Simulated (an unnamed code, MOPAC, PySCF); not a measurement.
System: C3H8S (charge 0, singlet). SMILES: C(CS)C
Geometry: optimised at B3LYP-D3(BJ)/def2-TZVP (unnamed code).

Unscaled harmonic wavenumbers (cm⁻¹) in rising order, each level at the stationary point that it reaches from this structure (no distance between atoms moves by over 0.3 Å); the order of modes can differ between levels, and a negative number is imaginary. B3LYP-D3(BJ)/def2-TZVP (PySCF, at the structure above): 113, 201, 235, 249, 363, 703, 739, 814, 903, 930, 1040, 1102, 1135, 1255, 1280, 1326, 1371, 1414, 1476, 1493, 1499, 1509, 2665, 3026, 3028, 3048, 3058, 3083, 3095, 3098.

AM1 (MOPAC): 74, 155, 171, 236, 384, 725, 774, 847, 956, 1015, 1068, 1192, 1197, 1217, 1249, 1268, 1377, 1392, 1394, 1404, 1407, 1436, 2045, 3009, 3039, 3062, 3064, 3085, 3107, 3157. Zero-point energy 63.6 against 64.7 kcal/mol; where all levels lie over 400 cm⁻¹, the wavenumbers are on average 0.996 times those of B3LYP-D3(BJ)/def2-TZVP.

PM7 (MOPAC): 80, 143, 166, 246, 362, 718, 770, 841, 937, 984, 1056, 1117, 1170, 1182, 1222, 1259, 1298, 1299, 1307, 1326, 1352, 1403, 2548, 2633, 2660, 2677, 2686, 2713, 2744, 2782. Zero-point energy 59.6 against 64.7 kcal/mol; where all levels lie over 400 cm⁻¹, the wavenumbers are on average 0.948 times those of B3LYP-D3(BJ)/def2-TZVP.

HF/6-31G* (unnamed code): 124, 224, 254, 266, 388, 769, 798, 880, 969, 1011, 1113, 1201, 1246, 1376, 1416, 1448, 1520, 1565, 1624, 1636, 1643, 1652, 2903, 3199, 3208, 3239, 3242, 3263, 3268, 3291. Zero-point energy 69.7 against 64.7 kcal/mol; where all levels lie over 400 cm⁻¹, the wavenumbers are on average 1.083 times those of B3LYP-D3(BJ)/def2-TZVP.

B3LYP/6-31G* (unnamed code): 117, 206, 235, 252, 360, 704, 741, 818, 907, 935, 1045, 1112, 1146, 1269, 1297, 1338, 1390, 1440, 1505, 1520, 1529, 1537, 2669, 3042, 3044, 3067, 3080, 3107, 3117, 3121. Zero-point energy 65.3 against 64.7 kcal/mol; where all levels lie over 400 cm⁻¹, the wavenumbers are on average 1.009 times those of B3LYP-D3(BJ)/def2-TZVP.
